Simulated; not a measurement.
Ne, configuration [Ne]. Calculated with a radial shooting solver on a logarithmic mesh with Libxc functionals: non-relativistic Kohn-Sham, SOGGA, spin-unpolarised, spherical densities, point nucleus.

Local quantities along the radius. ELF = 1/(1 + alpha^2) is the electron localisation function; alpha = (tau - tau_W)/tau_unif compares the Pauli kinetic energy density with that of the uniform gas; r v_xc is r times the local exchange-correlation potential (hartree bohr); -r V(r) is the screened charge that the Kohn-Sham potential presents (atomic units); 4 pi r^2 rho is in e/bohr.

r (bohr),ELF,alpha,r v_xc,-r V(r),4 pi r^2 rho
0.01044,1.000,0.006023,-0.09966,9.777,0.6879
0.01159,1.000,0.006213,-0.1081,9.750,0.8278
0.01296,1.000,0.006448,-0.1181,9.718,1.008
0.01438,1.000,0.006701,-0.1282,9.685,1.206
0.01595,1.000,0.006994,-0.1392,9.649,1.439
0.0177,1.000,0.007335,-0.1512,9.608,1.710
0.01964,1.000,0.007733,-0.1641,9.562,2.026
0.0218,1.000,0.008201,-0.1780,9.512,2.390
0.02438,1.000,0.008802,-0.1941,9.452,2.840
0.02705,1.000,0.009470,-0.2102,9.390,3.315
0.03002,1.000,0.01027,-0.2273,9.322,3.848
0.03331,1.000,0.01125,-0.2455,9.246,4.437
0.03696,1.000,0.01244,-0.2646,9.163,5.081
0.04101,1.000,0.01391,-0.2846,9.072,5.773
0.04587,1.000,0.01592,-0.3070,8.964,6.560
0.05089,1.000,0.01830,-0.3284,8.854,7.313
0.05647,1.000,0.02138,-0.3502,8.734,8.067
0.06266,0.999,0.02540,-0.3722,8.604,8.794
0.06953,0.999,0.03077,-0.3939,8.464,9.463
0.07777,0.999,0.03871,-0.4166,8.301,10.08
0.08629,0.998,0.04909,-0.4366,8.137,10.52
0.09575,0.996,0.06383,-0.4549,7.963,10.79
0.1062,0.993,0.08527,-0.4710,7.776,10.86
0.1179,0.986,0.1172,-0.4843,7.578,10.72
0.1308,0.973,0.1660,-0.4943,7.368,10.36
0.1463,0.942,0.2492,-0.5008,7.127,9.744
0.1623,0.878,0.3730,-0.5027,6.890,9.007
0.1801,0.756,0.5675,-0.5008,6.640,8.169
0.1999,0.573,0.8637,-0.4959,6.377,7.306
0.2218,0.379,1.280,-0.4888,6.099,6.506
0.2461,0.241,1.775,-0.4798,5.807,5.852
0.2753,0.168,2.222,-0.4699,5.475,5.390
0.3054,0.155,2.332,-0.4713,5.161,5.233
0.3389,0.187,2.084,-0.5003,4.859,5.343
0.376,0.270,1.643,-0.5534,4.565,5.686
0.4173,0.404,1.214,-0.6085,4.259,6.193
0.4667,0.566,0.8751,-0.6627,3.914,6.810
0.5179,0.688,0.6730,-0.7097,3.585,7.336
0.5746,0.769,0.5482,-0.7518,3.254,7.715
0.6376,0.817,0.4733,-0.7868,2.925,7.871
0.7075,0.844,0.4305,-0.8132,2.604,7.761
0.785,0.856,0.4096,-0.8299,2.298,7.381
0.8781,0.858,0.4062,-0.8365,1.992,6.707
0.9743,0.851,0.4186,-0.8318,1.732,5.900
1.081,0.834,0.4467,-0.8165,1.500,4.994
1.2,0.805,0.4928,-0.7908,1.295,4.066
1.331,0.760,0.5616,-0.7546,1.115,3.183
1.477,0.696,0.6602,-0.7084,0.9582,2.393
1.652,0.602,0.8124,-0.6484,0.8101,1.681
1.833,0.493,1.014,-0.5859,0.6898,1.159
2.034,0.371,1.301,-0.5224,0.5865,0.7652
2.257,0.255,1.711,-0.4660,0.5038,0.4831
2.504,0.158,2.306,-0.4249,0.4462,0.2911
2.779,0.090,3.185,-0.4007,0.4120,0.1669
3.108,0.044,4.660,-0.3748,0.3802,0.08613
3.449,0.021,6.886,-0.3280,0.3305,0.04354
3.827,0.009,10.63,-0.2706,0.2717,0.02044

On this mesh the ELF has minima near r = 0.31 bohr, which separate the shells, and maxima near 0.88 (0.86).

Run time: the calculation behind this took 0.05 s of wall time on one thread (processor not recorded).
